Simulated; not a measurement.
Program: an electronic-structure code. Geometries: PBE0-D4/def2-TZVP. ΔE: electronic, gas phase. CBS: MP2 limit from def2 TZ/QZ plus the TZ coupled-cluster correction, frozen cores. This one scheme is used for every species. DFT in def2-TZVPP. HSE06 is defined as in plane-wave codes. One conformer a species, not always the lowest.

Reaction (ligand exchange at the Al–C bond): `C[CH2][Al]([NH2])[CH](C)C` + NH₃ → `C[CH2][Al]([NH2])[NH2]` + `CCC`

**Question.** Is it downhill or uphill in electronic energy at CCSD(T)/CBS, and by how much? (Estimate.)

**Answer.** The program gave: Downhill: ΔE = -26.6 kcal/mol.

**Question.** What do these levels give: LDA (SPW92), BLYP-D4, HSE06, LC-ωPBE, RPA@PBE/def2-TZVPP, CCSD/def2-TZVPP? (Best estimate.)

**Answer.** The calculation gave: LDA (SPW92) -25.2, BLYP-D4 -25.8, HSE06 -26.5, LC-ωPBE -27.8, RPA@PBE/def2-TZVPP -25.5, CCSD/def2-TZVPP -27.3 kcal/mol.

Largest T1 diagnostic among the species: 0.010.

Leaving LDA and LC-ωPBE aside and taking each functional with its dispersion term where it has one, the values, not all of them listed here, spread over 4.4 kcal/mol, from B2PLYP to revPBE-D4. From PBE to PBE0 (25 % exact exchange), in def2-TZVPP and without D4, ΔE moves by −1.1 kcal/mol.

Wall-clock times of runs on species here: PBE0-D4/def2-TZVP vibrational analysis (3 runs), 7.5 s to 2.7 min each. They ran on 2 to 4 threads of AMD EPYC 7R13 (where recorded). Some shared hosts; development build.
